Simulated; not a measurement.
Bk, configuration [Rn] 5f9 7s2 (the NIST ground configuration). Method: Dirac Kohn-Sham, PBE, spin-unpolarised, spherical densities, point nucleus; open shells fill j = l - 1/2 first; computed with a radial shooting solver on a logarithmic mesh with Libxc functionals.

Normalised radial functions P(r) = r R(r) (large component), r in bohr:

| r | 6p3/2 | 5f7/2 |
|---|---|---|
| 0.001159 | 0.0019 | 0.0000 |
| 0.001596 | 0.0033 | 0.0000 |
| 0.002198 | 0.0058 | 0.0000 |
| 0.003027 | 0.0102 | 0.0000 |
| 0.004168 | 0.0175 | 0.0000 |
| 0.005787 | 0.0298 | 0.0000 |
| 0.007969 | 0.0485 | 0.0001 |
| 0.01097 | 0.0753 | 0.0002 |
| 0.01511 | 0.1097 | 0.0007 |
| 0.02098 | 0.1453 | 0.0022 |
| 0.02889 | 0.1623 | 0.0064 |
| 0.03979 | 0.1317 | 0.0179 |
| 0.05479 | 0.0282 | 0.0461 |
| 0.07546 | -0.1266 | 0.1070 |
| 0.1047 | -0.2218 | 0.2199 |
| 0.1442 | -0.1040 | 0.3686 |
| 0.1986 | 0.1846 | 0.4797 |
| 0.2736 | 0.2997 | 0.4138 |
| 0.3798 | -0.0343 | 0.0630 |
| 0.523 | -0.4312 | -0.4534 |
| 0.7202 | -0.2690 | -0.8572 |
| 0.9918 | 0.3815 | -0.9375 |
| 1.366 | 0.8471 | -0.7538 |
| 1.896 | 0.7852 | -0.4828 |
| 2.611 | 0.4420 | -0.2653 |
| 3.596 | 0.1589 | -0.1291 |
| 4.952 | 0.0341 | -0.0551 |
| 6.874 | 0.0035 | -0.0187 |
| 9.467 | 0.0001 | -0.0049 |
| 13.04 | 0.0000 | -0.0008 |

6p3/2: eigenvalue -20.874 eV, 4 radial nodes at r = 0.0583, 0.163, 0.371, 0.831 bohr, <r> = 1.77 bohr, 90 % of the charge inside 2.59 bohr. 5f7/2: eigenvalue -2.603 eV, 1 radial node at r = 0.396 bohr, <r> = 1.29 bohr, 90 % of the charge inside 2.14 bohr.

Timing: the run behind this took 0.31 s on one thread (processor not recorded).
